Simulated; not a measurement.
Initial-state core-level shifts of the radon ion Rn+ when its valence configuration changes from [Hg] 6p5. Method: scalar-relativistic Kohn-Sham, r2SCAN, spin-polarised, spherical densities, finite nucleus; open shells are filled with parallel spins first (spin-orbit coupling, left out, can overturn this in heavy ions); meta-GGA in the generalised Kohn-Sham scheme; Fermi nuclear charge, rms radius 5.6915 fm; computed with a radial shooting solver on a logarithmic mesh with Libxc functionals. Shifts are changes of the shell-averaged eigenvalues in eV (positive: less bound); the change of the density at the nucleus, which sets a Mossbauer isomer shift, is in e/bohr^3, on a base of 4.092e+06.

valence,2p,4s,4p,5s,density at nucleus
[Xe] 4f14 5d9.5 6s2 6p5.5,-3.798,-3.609,-3.599,-3.192,+62.3
[Xe] 4f14 5d10 6s1 6p6,-1.791,-1.804,-1.801,-1.770,-551.9
[Xe] 4f14 5d9 6s2 6p6,-7.602,-7.212,-7.191,-6.351,+125.8
[Xe] 4f13.5 5d10 6s2 6p5.5,-12.862,-11.981,-11.499,-5.836,+214.4
[Xe] 4f13 5d10 6s2 6p6,-25.909,-24.058,-23.083,-11.683,+432.9

Cost: 6 timed runs behind this took 0.35 to 0.37 s of wall time each (median 0.36 s), on one thread (processor not recorded).
